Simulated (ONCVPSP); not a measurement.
**PBE ONCV dataset for americium, scalar-relativistic all-electron reference.**

- Element: Am (Z = 95)
- Generator: ONCVPSP 4.0.1
- Type: optimised norm-conserving Vanderbilt (ONCV)
- Functional: PBE
- Relativity: scalar-relativistic
- Frozen core: [Rn]
- Valence charge: 9
- Reference configuration: 5f7 7s2
- Partial waves: 7s: rc 3.25 bohr, ncon 4, nbas 7, qcut 1.8 1/bohr, 3 projectors, debl 1.4 Ha; p scattering state at 0.21 Ha: rc 3.05 bohr, ncon 4, nbas 8, qcut 3.2 1/bohr, 2 projectors, debl 3 Ha; d scattering state at 0.05 Ha: rc 2.75 bohr, ncon 4, nbas 8, qcut 3.3 1/bohr, 2 projectors, debl 2.7 Ha; 5f: rc 1.65 bohr, ncon 3, nbas 8, qcut 9.2 1/bohr, 2 projectors, debl 1.1 Ha
- Local potential: polynomial inside 1.15 bohr (lpopt 3, dvloc0 3 Ha)
- Core correction: none

All-electron outer shells of the reference configuration (PBE, scalar-relativistic, ld1.x):

```csv
shell,level (eV),outermost node (bohr),outermost maximum (bohr)
7s,-3.88,1.66,3.43
5f,-2.53,0.41,0.96
6d,-1.18,1.01,2.45
7p,-0.94,2.15,5.12
```

Question: Is a potential produced?

Answer: No. ONCVPSP 4.0.1 stopped with "ERROR pspot: first pseudo wave function has node, program will stop": the optimised pseudo-wave of the first projector has a node, so the radial equation cannot be inverted for a potential. It happened in the p channel.

Run time: the ONCVPSP run behind this lasted 1.2 s of wall time on one thread (processor not recorded).
